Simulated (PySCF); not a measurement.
Heavy-atom effects in trans-RuMe2(CO)4 (SMILES [CH3][Ru]([CH3])(<-[C-]#[O+])(<-[C-]#[O+])(<-[C-]#[O+])<-[C-]#[O+])

Geometry:
```json
{"atom": "Ru1", "x (Å)": "-0.001", "y (Å)": "0.001", "z (Å)": "0.004"}
{"atom": "C2", "x (Å)": "-0.038", "y (Å)": "-0.008", "z (Å)": "2.219"}
{"atom": "H3", "x (Å)": "-0.526", "y (Å)": "0.897", "z (Å)": "2.606"}
{"atom": "H4", "x (Å)": "0.980", "y (Å)": "-0.048", "z (Å)": "2.629"}
{"atom": "H5", "x (Å)": "-0.592", "y (Å)": "-0.879", "z (Å)": "2.597"}
{"atom": "C6", "x (Å)": "0.033", "y (Å)": "0.008", "z (Å)": "-2.211"}
{"atom": "H7", "x (Å)": "0.579", "y (Å)": "0.883", "z (Å)": "-2.591"}
{"atom": "H8", "x (Å)": "-0.985", "y (Å)": "0.038", "z (Å)": "-2.622"}
{"atom": "H9", "x (Å)": "0.528", "y (Å)": "-0.895", "z (Å)": "-2.597"}
{"atom": "C10", "x (Å)": "1.929", "y (Å)": "-0.016", "z (Å)": "-0.008"}
{"atom": "O11", "x (Å)": "3.068", "y (Å)": "-0.027", "z (Å)": "-0.019"}
{"atom": "C12", "x (Å)": "-1.932", "y (Å)": "0.017", "z (Å)": "-0.007"}
{"atom": "O13", "x (Å)": "-3.070", "y (Å)": "0.025", "z (Å)": "-0.020"}
{"atom": "C14", "x (Å)": "0.017", "y (Å)": "1.932", "z (Å)": "0.017"}
{"atom": "O15", "x (Å)": "0.026", "y (Å)": "3.070", "z (Å)": "0.030"}
{"atom": "C16", "x (Å)": "-0.018", "y (Å)": "-1.930", "z (Å)": "0.012"}
{"atom": "O17", "x (Å)": "-0.026", "y (Å)": "-3.068", "z (Å)": "0.022"}
```

Method: GIAO shieldings at PBE0/pcSseg-1 (x2c-TZVPall-2c with s functions decontracted on Ru), isolated molecule, Gaussian nuclear model, PBE0-D3(BJ)/def2-SVP geometry; PySCF integrals, density fitting.

Equivalent atoms are averaged.

Isotropic shieldings, scalar-relativistic X2C:
```json
{"atoms": "Ru1", "σ (ppm)": "353"}
{"atoms": "O11/O13/O15/O17", "σ (ppm)": "-94.8"}
{"atoms": "C2/C6", "σ (ppm)": "210.1"}
{"atoms": "C10/C12/C14/C16", "σ (ppm)": "-40.1"}
{"atoms": "H3/H4/H5/H7/H8/H9", "σ (ppm)": "31.51"}
```

(1) What does spin–orbit coupling add to each value?

(2) How much does spin–orbit coupling lower the total energy, and what happens to the HOMO–LUMO gap?

Results:

(1) 
| atoms | place against the nearest atom past Zn | spin change | σ, full (ppm) |
| --- | --- | --- | --- |
| Ru1 | itself | +554 | 907 |
| O11/O13/O15/O17 | 2 bonds away | +1.2 | -93.6 |
| C2/C6 | bonded | +9.3 | 219.5 |
| C10/C12/C14/C16 | bonded | +11.2 | -28.9 |
| H3/H4/H5/H7/H8/H9 | 2 bonds away | -0.13 | 31.38 |

Spin change: spin–orbit X2C less spin-free X2C; at a heavy nucleus it also holds the spin-dependent field terms, which shield all compounds of the element alike (a few ppm at F already). Among H and C the largest spin change is at C10/C12/C14/C16 (bonded): shielded by 11.2 ppm, so its chemical shift falls against a spin-free estimate.

(2) With screened-nuclear spin–orbit coupling the energy falls by 9.7 eV, nearly all of it in the cores of the heavy atoms; the gap stays at 5.32 eV.

Of two timed runs behind this (inputs of 17 atoms), the shorter took 3.6 min of wall time and the longer 13 min, on one thread of Arm Neoverse V1. The hosts were shared, so the times are rough.
